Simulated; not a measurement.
Values are calculated unless marked as measured or tabulated.
All-electron atom: Po in [Hg] 6p4.

Level of theory: Dirac Kohn-Sham, LDA (Slater exchange, VWN5 correlation), spin-unpolarised, spherical densities, point nucleus; open shells are shared between the two j in proportion to 2j + 1 (a radial shooting solver on a logarithmic mesh with Libxc functionals).

Energy parts (eV):
| part | energy |
|---|---|
| total | -605072.23 |
| kinetic | 711009.52 |
| electron-nucleus | -1537338.18 |
| Hartree | 232011.87 |
| exchange-correlation | -10755.45 |

Orbitals (lengths in bohr, moments of r in powers of bohr; <r^-3> diverges for s and p1/2; r(max) is where P^2 peaks; r(90%) holds 90 % of the orbital's charge):
orbital     occ.  eigenvalue (eV)  r(90%)  <r^-3>    r(max)      <r^2>
1s1/2          2        -93042.36  0.0285       -  0.009476  0.0003356
2s1/2          2        -16778.05   0.102       -   0.05549   0.005020
2p1/2          2        -16129.87  0.0887       -   0.04041   0.003519
2p3/2          4        -13675.41   0.101   25460   0.04837   0.004697
3s1/2          2        -4070.917   0.248       -    0.1562    0.03251
3p1/2          2        -3777.508   0.240       -    0.1453    0.02947
3p3/2          4        -3226.152   0.263    6069    0.1613    0.03576
3d3/2          4        -2746.187   0.237    1069    0.1249    0.02717
3d5/2          6        -2629.703   0.243   863.3    0.1293    0.02887
4s1/2          2        -945.7622   0.531       -    0.3501     0.1548
4p1/2          2        -817.7131   0.538       -    0.3472     0.1564
4p3/2          4        -680.6663   0.587    1516    0.3796     0.1870
4d3/2          4        -472.5850   0.608   244.2    0.3697     0.1924
4d5/2          6        -447.0180   0.623   192.3    0.3794     0.2027
4f5/2          6        -176.0663   0.673   43.55    0.3320     0.2163
5s1/2          2        -171.4421    1.15       -    0.7532     0.7337
4f7/2          8        -170.0845   0.682   41.17    0.3364     0.2223
5p1/2          2        -126.2180    1.23       -    0.7858     0.8302
5p3/2          4         -98.8176    1.36   299.1    0.8617      1.011
5d3/2          4         -35.2192    1.72   33.91    0.9821      1.535
5d5/2          6         -31.7572    1.79   26.03     1.012      1.647
6s1/2          2         -17.0859    2.99       -     1.785      4.765
6p1/2    1.33333          -7.6394    3.80       -     2.086      7.379
6p3/2    2.66667          -5.1649    4.45   25.00     2.388      10.02

The highest occupied level is 6p3/2 at -5.165 eV. Summed over all electrons, <r^2> = 76.30 bohr^2, which gives a Langevin (diamagnetic) susceptibility term of -60.4 x 10^-6 cm^3/mol.

The run behind this took 0.2 s (wall time) on one thread (processor not recorded).
